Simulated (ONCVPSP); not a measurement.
## Building the ONCV potential for curium (LDA (Perdew-Wang 92), scalar-relativistic).

ONCVPSP 4.0.1 was run on this input:

```
# ATOM AND REFERENCE CONFIGURATION
# atsym  z   nc   nv     iexc    psfile
  Cm 96.00   13    6  -001012      upf
#
#   n    l    f
    1    0    2.00
    2    0    2.00
    2    1    6.00
    3    0    2.00
    3    1    6.00
    3    2   10.00
    4    0    2.00
    4    1    6.00
    4    2   10.00
    4    3   14.00
    5    0    2.00
    5    1    6.00
    5    2   10.00
    5    3    7.00
    6    0    2.00
    6    1    6.00
    6    2    1.00
    7    0    1.00
    7    1    1.00
#
# PSEUDOPOTENTIAL AND OPTIMIZATION
# lmax
    3
#
#   l,   rc,      ep,       ncon, nbas, qcut
    0    2.20    0.00    3    7    4.50
    1    2.30    0.00    4    8    6.00
    2    3.00    0.00    4    8    5.40
    3    1.35    0.00    4    8   10.80
#
# LOCAL POTENTIAL
# lloc, lpopt,  rc(5),   dvloc0
    3    5    1.35    0.00
#
# VANDERBILT-KLEINMAN-BYLANDER PROJECTORs
# l, nproj, debl
    0    2    2.60
    1    2    3.80
    2    3    2.00
    3    0    2.80
#
# MODEL CORE CHARGE
# icmod, fcfact, rcfact
    0    0.00    0.00
#
# LOG DERIVATIVE ANALYSIS
# epsh1, epsh2, depsh
   -4.00    5.00    0.02
#
# OUTPUT GRID
# rlmax, drl
    6.00    0.01
#
# TEST CONFIGURATIONS
# ncnf
    4
# nvcnf
#   n    l    f
    6
    5    3    7.00
    6    0    2.00
    6    1    6.00
    6    2    1.00
    7    0    2.00
    7    1    0.00
#
    6
    5    3    7.00
    6    0    2.00
    6    1    6.00
    6    2    1.00
    7    0    1.00
    7    1    0.00
#
    6
    5    3    7.00
    6    0    2.00
    6    1    6.00
    6    2    1.00
    7    0    0.00
    7    1    0.00
#
    6
    5    3    6.00
    6    0    2.00
    6    1    6.00
    6    2    0.00
    7    0    0.00
    7    1    0.00
#
```

Command:

```bash
oncvpsp.x < Cm.dat > Cm.out
```

Resulting log (shortened: citation, most of the input echo, consistency checks and plot data are left out):

```
ONCVPSP  (Optimized Norm-Conservinng Vanderbilt PSeudopotential)
scalar-relativistic version 4.0.1

#   n    l    f        energy (Ha)
    1    0    2.00    -4.7367261E+03
    2    0    2.00    -9.0054199E+02
    2    1    6.00    -7.3578575E+02
    3    0    2.00    -2.3060817E+02
    3    1    6.00    -1.8538644E+02
    3    2   10.00    -1.4889629E+02
    4    0    2.00    -6.0334314E+01
    4    1    6.00    -4.5600887E+01
    4    2   10.00    -3.1736278E+01
    4    3   14.00    -1.7354110E+01
    5    0    2.00    -1.3819234E+01
    5    1    6.00    -9.1506493E+00
    5    2   10.00    -4.5059252E+00
    5    3    7.00    -3.1242147E-01
    6    0    2.00    -2.1271036E+00
    6    1    6.00    -1.0172915E+00
    6    2    1.00    -1.2481391E-01
    7    0    1.00    -2.0969159E-01
    7    1    1.00    -6.9808750E-02

Reference configufation results
  iterations    26
  all-electron total energy (Ha)   -3.12102413D+04

Begin loop to  construct optimized pseudo wave functions
and semi-local pseudopoentials for all angular momenta

Calculating optimized projector #   1

 for l=   0

    Fraction of norm inside rc  0.963092
    Optimizing pswf for qcut=   4.50 a_B^-1,  ecut=  10.11 Ha
    Residual kinetic energy error=  5.18D-05 Ha

    Energy error per electron        Cutoff
         Ha          eV             Ha
         0.01000     0.27211        2.96
         0.00100     0.02721        7.32
         0.00010     0.00272        9.49
         0.00001     0.00027       30.96

Calculating optimized projector #   2

 for l=   0

    Fraction of norm inside rc  0.084740
    Optimizing pswf for qcut=   4.50 a_B^-1,  ecut=  10.11 Ha
    Residual kinetic energy error=  9.19D-05 Ha

    Energy error per electron        Cutoff
         Ha          eV             Ha
         0.01000     0.27211        2.75
         0.00100     0.02721        7.57
         0.00010     0.00272       10.02
         0.00001     0.00027       32.63

Calculating optimized projector #   1

 for l=   1

    Fraction of norm inside rc  0.866558
    Optimizing pswf for qcut=   6.00 a_B^-1,  ecut=  18.03 Ha
    Residual kinetic energy error=  1.01D-06 Ha

    Energy error per electron        Cutoff
         Ha          eV             Ha
         0.01000     0.27211        5.41
         0.00100     0.02721       11.46
         0.00010     0.00272       14.12
         0.00001     0.00027       16.21

Calculating optimized projector #   2

 for l=   1

    Fraction of norm inside rc  0.030474
    Optimizing pswf for qcut=   6.00 a_B^-1,  ecut=  18.03 Ha
    Residual kinetic energy error=  3.70D-07 Ha

    Energy error per electron        Cutoff
         Ha          eV             Ha
         0.01000     0.27211        2.97
         0.00100     0.02721        7.59
         0.00010     0.00272       12.47
         0.00001     0.00027       15.22

   Wellstate for l =  2  n =  9
     eigenvalue =   1.8752
     asymptotic potential =   2.3752
     half-point radius =  6.0058

   Wellstate for l =  2  n = 10
     eigenvalue =   3.8752
     asymptotic potential =   4.3752
     half-point radius =  5.1992

Calculating optimized projector #   1

 for l=   2

    Fraction of norm inside rc  0.588896
    Optimizing pswf for qcut=   5.39 a_B^-1,  ecut=  14.55 Ha
    Residual kinetic energy error=  2.19D-09 Ha

    Energy error per electron        Cutoff
         Ha          eV             Ha
         0.01000     0.27211        4.23
         0.00100     0.02721        6.04
         0.00010     0.00272        7.63
         0.00001     0.00027        9.02

Calculating optimized projector #   2

 for l=   2

    Fraction of norm inside rc  0.177353
    Optimizing pswf for qcut=   5.39 a_B^-1,  ecut=  14.55 Ha
    Residual kinetic energy error=  3.11D-07 Ha

    Energy error per electron        Cutoff
         Ha          eV             Ha
         0.01000     0.27211        5.38
         0.00100     0.02721        6.97
         0.00010     0.00272        8.56
         0.00001     0.00027       10.82

Calculating optimized projector #   3

 for l=   2

    Fraction of norm inside rc  0.145992
    Optimizing pswf for qcut=   5.39 a_B^-1,  ecut=  14.55 Ha
    Residual kinetic energy error=  4.33D-05 Ha

    Energy error per electron        Cutoff
         Ha          eV             Ha
         0.01000     0.27211        6.65
         0.00100     0.02721        7.37
         0.00010     0.00272       10.19
         0.00001     0.00027       21.09

Calculating optimized projector #   1

 for l=   3

    Fraction of norm inside rc  0.672015
    Optimizing pswf for qcut=  10.81 a_B^-1,  ecut=  58.48 Ha
    Residual kinetic energy error=  1.38D-04 Ha

    Energy error per electron        Cutoff
         Ha          eV             Ha
         0.01000     0.27211       45.00
         0.00100     0.02721       52.34
         0.00010     0.00272       62.04
         0.00001     0.00027      145.78

Construct Vanderbilt / Kleinmman-Bylander projectors

B matrix Hermiticity error, ll=   0
   1   2    2.2565E-04

  Orthonormal projector coefficients  1.5977E+01  1.5288E+00

B matrix Hermiticity error, ll=   1
   1   2    5.6603E-05

  Orthonormal projector coefficients  1.2405E+01  8.2177E-01

B matrix Hermiticity error, ll=   2
   1   2    9.5518E-05
   1   3   -1.5871E-04
   2   3    1.2922E-04

  Orthonormal projector coefficients  1.0228E+01  1.1071E+00  1.0939E-01

Pseudoatom total energy  -96.187416

Diagnostic tests using Vanderbilt-Kleinman-Bylander pseudopotentials
  1 or more projectors used as specified by nproj input data

   l    rcore       rmatch      e in        delta e   norm test  slope test

   0   2.2076235   2.2746517  -2.1271036   0.0000230   1.0002451   1.0002433
   0   2.2076235   2.2746517  -0.2096916   0.0000067   1.0000550   1.0000038

   1   2.3020295   2.3719241  -1.0172915   0.0000020   1.0001535   1.0001613
   1   2.3020295   2.3719241  -0.0698087   0.0000011   1.0000351   1.0000286

   2   3.0131448   3.1046304  -0.1248139   0.0000000   1.0000302   1.0000335
   2   3.0131448   3.1046304   1.8751861   0.0000184   1.0001462   1.0001462
   2   3.0131448   3.1046304   3.8751861   0.0000240   1.0003447   1.0003447

   3   1.3517320   1.3927735  -0.3124215   0.0000110   1.0000057   0.9999858

 Testing for bound ghosts
   n   l    E NL Schr. Eq   E Basis Diag.   E Cutoff

       0                       -5.974197     39.19  WARNING - GHOST(-)
   1   0       -2.127081       -2.126696     39.19
   2   0       -0.209685       -0.191717     39.19

       1                       -1.542131     57.33  WARNING - GHOST(-)
   2   1       -1.017290       -1.017156     57.33
   3   1       -0.069808       -0.004881     57.33

   3   2       -0.124814       -0.123858     48.79

 Testing for highly-localized positive-energy ghosts
       l    <radius>/rc     E Basis Diag.   E Cutoff

       2        0.240787        5.123361     48.79  WARNING - GHOST(+)

Test configuration 0

   n   l     f        eae           eps        diff
   1   0  2.0000-4736.72609961
   2   0  2.0000 -900.54199381
   2   1  6.0000 -735.78575080
   3   0  2.0000 -230.60816928
   3   1  6.0000 -185.38643803
   3   2 10.0000 -148.89628608
   4   0  2.0000  -60.33431376
   4   1  6.0000  -45.60088680
   4   2 10.0000  -31.73627760
   4   3 14.0000  -17.35410976
   5   0  2.0000  -13.81923351
   5   1  6.0000   -9.15064928
   5   2 10.0000   -4.50592525
   5   3  7.0000   -0.31242147   -0.31241052    1.10D-05
   6   0  2.0000   -2.12710364   -2.12708061    2.30D-05
   6   1  6.0000   -1.01729150   -1.01728951    1.98D-06
   6   2  1.0000   -0.12481391   -0.12481391    5.67D-09
   7   0  1.0000   -0.20969159   -0.20968492    6.67D-06
   7   1  1.0000   -0.06980875   -0.06980760    1.15D-06

    Total energies and differences
      AE_ref= -3.12102413D+04  AE_tst= -3.12102413D+04  dif=  0.00D+00
      PS_ref= -9.61874155D+01  PS_tst= -9.61874155D+01  dif= -4.12D-13
      PSP excitation error=  4.12D-13

Test configuration 1

   n   l     f        eae           eps        diff
   1   0  2.0000-4736.66744957
   2   0  2.0000 -900.48388226
   2   1  6.0000 -735.72765825
   3   0  2.0000 -230.55023761
   3   1  6.0000 -185.32850932
   3   2 10.0000 -148.83836721
   4   0  2.0000  -60.27626187
   4   1  6.0000  -45.54282625
   4   2 10.0000  -31.67822337
   4   3 14.0000  -17.29608407
   5   0  2.0000  -13.76116688
   5   1  6.0000   -9.09253961
   5   2 10.0000   -4.44773792
   5   3  7.0000   -0.25438686   -0.25373602    6.51D-04
   6   0  2.0000   -2.06834934   -2.06787944    4.70D-04
   6   1  6.0000   -0.95928847   -0.95949083   -2.02D-04
   6   2  1.0000   -0.07999089   -0.08011734   -1.26D-04
   7   0  2.0000   -0.17289390   -0.17284739    4.65D-05

    Total energies and differences
      AE_ref= -3.12102413D+04  AE_tst= -3.12103756D+04  dif= -1.34D-01
      PS_ref= -9.61874155D+01  PS_tst= -9.63217701D+01  dif= -1.34D-01
      PSP excitation error=  4.57D-05

Test configuration 2

   n   l     f        eae           eps        diff
   1   0  2.0000-4736.90767035
   2   0  2.0000 -900.72309787
   2   1  6.0000 -735.96688342
   3   0  2.0000 -230.78908627
   3   1  6.0000 -185.56735734
   3   2 10.0000 -149.07718957
   4   0  2.0000  -60.51521491
   4   1  6.0000  -45.78178748
   4   2 10.0000  -31.91716935
   4   3 14.0000  -17.53498864
   5   0  2.0000  -14.00006567
   5   1  6.0000   -9.33148654
   5   2 10.0000   -4.68676251
   5   3  7.0000   -0.49315970   -0.49318219   -2.25D-05
   6   0  2.0000   -2.30790466   -2.30792329   -1.86D-05
   6   1  6.0000   -1.19813417   -1.19814513   -1.10D-05
   6   2  1.0000   -0.29738338   -0.29737218    1.12D-05
   7   0  1.0000   -0.37418333   -0.37417430    9.03D-06

    Total energies and differences
      AE_ref= -3.12102413D+04  AE_tst= -3.12101045D+04  dif=  1.37D-01
      PS_ref= -9.61874155D+01  PS_tst= -9.60504484D+01  dif=  1.37D-01
      PSP excitation error= -8.48D-05

Test configuration 3

   n   l     f        eae           eps        diff
   1   0  2.0000-4737.18529059
   2   0  2.0000 -900.99924024
   2   1  6.0000 -736.24304069
   3   0  2.0000 -231.06449231
   3   1  6.0000 -185.84275868
   3   2 10.0000 -149.35257794
   4   0  2.0000  -60.79074057
   4   1  6.0000  -46.05732162
   4   2 10.0000  -32.19268033
   4   3 14.0000  -17.81042179
   5   0  2.0000  -14.27542766
   5   1  6.0000   -9.60691509
   5   2 10.0000   -4.96231652
   5   3  7.0000   -0.76787984   -0.76891310   -1.03D-03
   6   0  2.0000   -2.58394839   -2.58464988   -7.01D-04
   6   1  6.0000   -1.47197761   -1.47175678    2.21D-04
   6   2  1.0000   -0.54360776   -0.54336960    2.38D-04

    Total energies and differences
      AE_ref= -3.12102413D+04  AE_tst= -3.12096216D+04  dif=  6.20D-01
      PS_ref= -9.61874155D+01  PS_tst= -9.55672815D+01  dif=  6.20D-01
      PSP excitation error= -3.73D-04

Test configuration 4

psatom: WARNING lschvkbb convergence error n,l,iter=   3   1   3
ea(ii),et,emin,emax -6.980760E-02 -7.678836E-02 -7.678836E-02 -7.678836E-02
run_config: WARNING for fully non-local PS atom, stg. 1
 WARNING no output for configuration 5
```

Note: ghosts flagged at negative energy: s at -162.6 eV, p at -42.0 eV; GHOST(+) flagged for d at 139.4 eV. A true bound ghost makes a file unfit for plane-wave use.

The run took about 4.7 s on one core of a shared server CPU.
